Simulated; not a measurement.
`[F][AlH][F]` + `CCCOC` → `CO[CH2][AlH][F]` + `CCF`  (formal exchange of groups at the Al–F bond)

Program: an electronic-structure code. Geometries: PBE0-D4/def2-TZVP. ΔE: electronic, gas phase. CBS: MP2 limit from def2 TZ/QZ plus the TZ coupled-cluster correction, frozen cores. This one scheme is used for every species. Each species was taken in one conformer, which may not be the lowest.

```json
{"species": "`[F][AlH][F]`", "CCSD(T)/CBS(def2) energy (Eh)": "-442.35155"}
{"species": "`CCCOC`", "CCSD(T)/CBS(def2) energy (Eh)": "-233.38928"}
{"species": "`CO[CH2][AlH][F]`", "CCSD(T)/CBS(def2) energy (Eh)": "-496.73858"}
{"species": "`CCF`", "CCSD(T)/CBS(def2) energy (Eh)": "-178.90141"}
```

Q: Work out ΔE.

A: ΔE = (-496.73858) + (-178.90141) − (-442.35155) − (-233.38928) = 0.10084 Eh = +264.8 kJ/mol.

Largest T1 diagnostic among the species: 0.013.

From PBE to PBE0 (25 % exact exchange), in def2-TZVPP and without D4, ΔE moves by +9.6 kJ/mol.

Wall-clock times of runs on species here: CCSD(T)/def2-TZVPP single point (4 runs), 8.1 s to 14 min each. They ran on 2 to 4 threads of Arm Neoverse V1 (where recorded). Some shared hosts; development build.
